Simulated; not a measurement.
Fm, 100 electrons, occupied as [Rn] 5f12 7s2.

Method: Dirac Kohn-Sham, PBEsol, spin-unpolarised, spherical densities, finite nucleus; open shells are shared between the two j in proportion to 2j + 1; Fermi nuclear charge, rms radius 5.89 fm (estimated from 0.836 A^(1/3) + 0.57 fm); computed with a radial shooting solver on a logarithmic mesh with Libxc functionals.

Energy parts (Ry):
| part | energy |
|---|---|
| total | -69746.0312 |
| kinetic | 89748.2017 |
| electron-nucleus | -184108.4221 |
| Hartree | 25719.5687 |
| exchange-correlation | -1105.3795 |

Orbitals (lengths in bohr, moments of r in powers of bohr; r(max) is where P^2 peaks; r(90%) holds 90 % of the orbital's charge):
orbital     occ.  eigenvalue (Ry)  r(90%)   <1/r>    r(max)  small-component weight
1s1/2          2        -10443.64  0.0225   143.4  0.006925                1.55e-01
2s1/2          2        -2015.165  0.0789   37.01   0.04255                3.72e-02
2p1/2          2        -1952.150  0.0677   37.09   0.02952                3.75e-02
2p3/2          4        -1522.685  0.0828   25.12   0.03955                3.05e-02
3s1/2          2        -521.7329   0.192   13.32    0.1207                1.29e-02
3p1/2          2        -492.1722   0.184   13.25    0.1110                1.29e-02
3p3/2          4        -391.0829   0.212   10.07    0.1308                1.08e-02
3d3/2          4        -344.4002   0.188   9.977   0.09983                1.07e-02
3d5/2          6        -324.9680   0.196   9.396    0.1049                1.03e-02
4s1/2          2        -138.9824   0.400   5.716    0.2677                4.85e-03
4p1/2          2        -125.1684   0.400   5.614    0.2627                4.75e-03
4p3/2          4        -97.72050   0.454   4.523    0.2999                3.95e-03
4d3/2          4        -75.86051   0.456   4.351    0.2865                3.74e-03
4d5/2          6        -70.98627   0.471   4.146    0.2968                3.55e-03
4f5/2          6        -42.16905   0.464   3.908    0.2475                3.21e-03
4f7/2          8        -40.81511   0.472   3.831    0.2519                3.13e-03
5s1/2          2        -31.85305   0.800   2.597    0.5443                1.69e-03
5p1/2          2        -26.12772   0.830   2.487    0.5549                1.58e-03
5p3/2          4        -19.00427   0.946   2.068    0.6292                1.28e-03
5d3/2          4        -10.61353    1.06   1.848    0.6658                1.06e-03
5d5/2          6         -9.56053    1.10   1.765    0.6891                9.92e-04
5f5/2    5.14286         -0.44030    1.78   1.228    0.8179                5.20e-04
5f7/2    6.85714         -0.29642    1.88   1.183    0.8357                4.88e-04
6s1/2          2         -4.37441    1.79   1.075     1.143                4.04e-04
6p1/2          2         -2.67659    2.03  0.9505     1.238                3.21e-04
6p3/2          4         -1.60128    2.48  0.7614     1.461                2.16e-04
7s1/2          2         -0.30029    5.69  0.3265     3.198                3.68e-05

The highest occupied level is 5f7/2 at -4.033 eV. Summed over all electrons, <r^2> = 87.65 bohr^2, which gives a Langevin (diamagnetic) susceptibility term of -69.4 x 10^-6 cm^3/mol. The electron density at the nucleus is 1.216e+07 e/bohr^3. The density falls to 0.001 e/bohr^3 at r = 5.01 bohr.

The calculation behind this needed 0.17 s (wall time) on one thread (processor not recorded).
